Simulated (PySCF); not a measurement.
C6H11P3.
SMILES with atom numbers: `[PH2:1][CH2:2]/[P:3]=[P:4]\[C:5]1=[CH:6][CH2:7][CH2:8][CH2:9]1`

Probes without a nucleus sit at each ring's centroid and 1 Å off its mean plane on both sides; NICS is minus the shielding there, NICSzz its component along the normal. Level: GIAO PBE0/pcSseg-1 (PySCF, non-relativistic, gas phase) on the GFN2-xTB geometry, one conformer.

Ring bond lengths (Å), with Mayer bond orders in brackets: C5–C6 1.331 (1.79), C6–C7 1.499 (1.03), C7–C8 1.537 (1.03), C8–C9 1.534 (1.02), C9–C5 1.510 (0.99).

Give the NICS values of each ring in ppm.

```csv
ring,type,NICS(0),"NICS(1), two faces","NICS(1)zz, two faces",rms pucker (Å),"centre to ring atoms, mean (Å)"
C5–C6–C7–C8–C9,"5-membered carbocycle; formal bonds 1 double, 4 single",-1.9,-2.3 / -3.4,-3.4 / -5.5,0.11,1.25
```

What do they say, and how far can they be read as aromaticity?

- C5–C6–C7–C8–C9: mean NICS(1)zz -4.5 ppm, shielded. C7, C8, C9 have four or more neighbours, and the NICS criterion for π rings isn't applied.

What field does 11.7 T along the ring normal induce along that normal at the second NICS(1) probe listed for ring C5–C6–C7–C8–C9, 1 Å off the ring?

NICSzz × B0 = -5.5 ppm × 11.7 T = -64 μT, against the applied field.

The PBE0/pcSseg-1 NMR shielding run behind this (20 atoms in its input) took 2.4 min of wall time on one thread (processor not recorded).
